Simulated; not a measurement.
All-electron atom: Mo+ in [Ar] 3d10 4s2 4p5 4d5 5d1 (not the ground configuration).

Method: scalar-relativistic Kohn-Sham, exchange-only r2SCAN, spin-polarised, spherical densities, finite nucleus; open shells are filled with parallel spins first (spin-orbit coupling, left out, can overturn this in heavy ions); meta-GGA in the generalised Kohn-Sham scheme; Fermi nuclear charge, rms radius 4.4091 fm; computed with a radial shooting solver on a logarithmic mesh with Libxc functionals.

Energy parts (hartree):
total: -4045.43500
kinetic: 4173.17924
electron-nucleus: -9730.80246
Hartree: 1633.79937
exchange: -121.61115

Orbitals (lengths in bohr, moments of r in powers of bohr; <r^-3> diverges for s and p1/2; r(90%) holds 90 % of the orbital's charge):
| orbital | occ. | eigenvalue (hartree) | <1/r> | r(90%) | <r^-3> | <r^2> |
|---|---|---|---|---|---|---|
| 1s up | 1 | -730.6892 | 43.54 | 0.0630 | - | 0.001670 |
| 1s down | 1 | -730.6812 | 43.54 | 0.0630 | - | 0.001670 |
| 2s up | 1 | -104.1524 | 9.821 | 0.237 | - | 0.02782 |
| 2s down | 1 | -104.1160 | 9.823 | 0.237 | - | 0.02781 |
| 2p up | 3 | -93.06982 | 9.533 | 0.218 | 2552 | 0.02193 |
| 2p down | 3 | -93.03808 | 9.534 | 0.218 | 2553 | 0.02192 |
| 3s up | 1 | -18.40045 | 3.379 | 0.631 | - | 0.2095 |
| 3s down | 1 | -18.38110 | 3.376 | 0.631 | - | 0.2094 |
| 3p up | 3 | -14.72775 | 3.208 | 0.649 | 426.5 | 0.2149 |
| 3p down | 3 | -14.70280 | 3.206 | 0.648 | 425.5 | 0.2147 |
| 3d up | 5 | -8.77303 | 2.968 | 0.663 | 56.30 | 0.2075 |
| 3d down | 5 | -8.73298 | 2.968 | 0.662 | 56.27 | 0.2067 |
| 4s up | 1 | -3.05111 | 1.219 | 1.61 | - | 1.394 |
| 4s down | 1 | -2.80585 | 1.237 | 1.60 | - | 1.370 |
| 4p up | 3 | -2.06419 | 1.088 | 1.81 | 59.62 | 1.720 |
| 4p down | 2 | -1.80196 | 1.105 | 1.80 | 62.25 | 1.691 |
| 4d up | 5 | -0.66863 | 0.7920 | 2.61 | 4.629 | 3.305 |
| 4d down | 0 | -0.38991 | 0.7771 | 2.83 | 4.583 | 3.740 |
| 5d up | 1 | -0.13281 | 0.1965 | 9.28 | 0.2643 | 45.22 |

The highest occupied level is 5d up at -3.614 eV. The configuration is held as typed, so some empty levels lie below it. The electron density at the nucleus is 9.263e+04 e/bohr^3 (large components only). Summed over all electrons, <r^2> = 77.02 bohr^2, which gives a Langevin (diamagnetic) susceptibility term of -61 x 10^-6 cm^3/mol. Spin moment in Bohr magnetons: 7. The density falls to 0.001 e/bohr^3 at r = 4.03 bohr.

The calculation behind this took 0.16 s on one thread (processor not recorded).
